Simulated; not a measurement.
A set of 12 reactions (bond dissociation), with CCSD(T)/CBS values in kJ/mol:

```tsv
reaction	ΔE
`[NH2][AlH][GaH2]` → `[NH2][AlH]`• + `[GaH2]`•	290.8
`C[Si](F)(Cl)[SeH]` → Cl• + `C[Si](F)[SeH]`•	488.5
`CC(C)S` → `C[CH]C`• + `[SH]`•	329.6
`FB(Cl)[SeH]` → `F[B]Cl`• + `[SeH]`•	411.1
`[OH][Ga]([OH])[F]` → `[OH][Ga][F]`• + `[OH]`•	458.2
`COC(F)F` → `[CH3]`• + `[O]C(F)F`•	410.3
`C[SiH2][SiH2][SiH2]F` → `F[SiH2]`• + `C[SiH2][SiH2]`•	332.6
`[SiH3]CC[SiH2]Cl` → `[CH2][SiH2]Cl`• + `[CH2][SiH3]`•	371.0
`[CH3][GeH]([SH])[Cl]` → `[CH3]`• + `[SH][GeH][Cl]`•	356.7
`C[N](C)[InH][OH]` → `[OH][InH]`• + `C[N]C`•	282.4
`BN` → H• + `B[NH]`•	516.4
`CCBS[SiH3]` → `[BH]CC`• + `[SiH3][S]`•	474.7
```

Computed with an electronic-structure code on PBE0-D4/def2-TZVP structures; ΔE is electronic, products minus reactants. CCSD(T)/CBS adds triple-zeta CCSD(T) − MP2 to the extrapolated MP2 energy (def2 sets, frozen cores). This one scheme is used for every species, atoms too. DFT in def2-TZVPP. Open shells (•) are unrestricted, without spin–orbit coupling. Spin–orbit coupling would lower the free atoms: a little for Cl. def2 core potentials past Kr. Bonds to Ga, Ge, In, Se are less sure, by a few kJ/mol each and by 10 to 20 or more in all where they break to atoms, as the def2 sets lack core-valence functions. Scalar relativity is left out up to krypton. One conformer a species, not always the lowest.

(1) Give the mean, mean absolute and largest difference (level minus CCSD(T)/CBS, kJ/mol) for: r2SCAN-D4, PBE0-D4, ωB97X-V, ωB97M-V, B2PLYP, PBE, MP2/def2-TZVPP, SCS-MP2/def2-TZVPP, CCSD(T)/def2-TZVPP, HF/def2-QZVPP, MP2/def2-QZVPP, SCS-MP2/def2-QZVPP, MP2/CBS(def2), CCSD/CBS(def2). (An estimate is asked.)

The largest T1 diagnostic in the set is 0.030, for `B[NH]`• (customary mark 0.045).

CCSD(T)/CBS is a level of theory with its own doubt, and the functionals carry their triple-zeta basis error, so these figures describe this set and don't rank the functionals.

## Answers

(1) Computed: 
```json
{"level": "r2SCAN-D4", "mean": "-32.9", "mean absolute": "32.9", "largest": "-53.5"}
{"level": "PBE0-D4", "mean": "-19.9", "mean absolute": "19.9", "largest": "-39.5"}
{"level": "ωB97X-V", "mean": "-6.8", "mean absolute": "7.7", "largest": "-20.3"}
{"level": "ωB97M-V", "mean": "-7.5", "mean absolute": "8.6", "largest": "-23.2"}
{"level": "B2PLYP", "mean": "-24.0", "mean absolute": "24.0", "largest": "-37.1"}
{"level": "PBE", "mean": "-27.3", "mean absolute": "27.3", "largest": "-51.4"}
{"level": "MP2/def2-TZVPP", "mean": "7.8", "mean absolute": "12.6", "largest": "22.1"}
{"level": "SCS-MP2/def2-TZVPP", "mean": "-0.2", "mean absolute": "6.4", "largest": "-15.1"}
{"level": "CCSD(T)/def2-TZVPP", "mean": "-12.0", "mean absolute": "12.0", "largest": "-17.3"}
{"level": "HF/def2-QZVPP", "mean": "-132.6", "mean absolute": "132.6", "largest": "-163.7"}
{"level": "MP2/def2-QZVPP", "mean": "14.5", "mean absolute": "17.0", "largest": "29.6"}
{"level": "SCS-MP2/def2-QZVPP", "mean": "7.0", "mean absolute": "8.6", "largest": "17.5"}
{"level": "MP2/CBS(def2)", "mean": "19.8", "mean absolute": "20.5", "largest": "35.0"}
{"level": "CCSD/CBS(def2)", "mean": "-10.0", "mean absolute": "10.0", "largest": "-14.8"}
```

Wall times of runs on species here (2 to 14 atoms): PBE0-D4/def2-TZVPP single point (33 runs), 0.35 to 9 s each on 2 to 4 threads, plus one NVIDIA H100 GPU for 3 of the runs; wB97X-V/def2-TZVPP single point (33 runs), 0.86 to 35 s each on 2 to 4 threads, plus one NVIDIA H100 GPU for 3 of the runs; wB97M-V/def2-TZVPP single point (33 runs), 1.1 to 38 s each on 2 to 4 threads, plus one NVIDIA H100 GPU for 3 of the runs; MP2/def2-QZVPP single point (23 runs), 3.1 to 46 s each on 2 to 4 threads, plus one NVIDIA H100 GPU for 5 of the runs; CCSD(T)/def2-QZVPP single point (10 runs), 2.7 to 28 s each on 2 to 4 threads, plus one NVIDIA H100 GPU for 3 of the runs; PBE0-D4/def2-TZVP vibrational analysis (30 runs), 2.7 s to 5.4 min each on 2 to 4 threads, plus one NVIDIA H100 GPU for 4 of the runs. They ran on various AMD EPYC and Arm Neoverse processors (where recorded). Some hosts and some GPUs were shared with other jobs. The program was a development build.
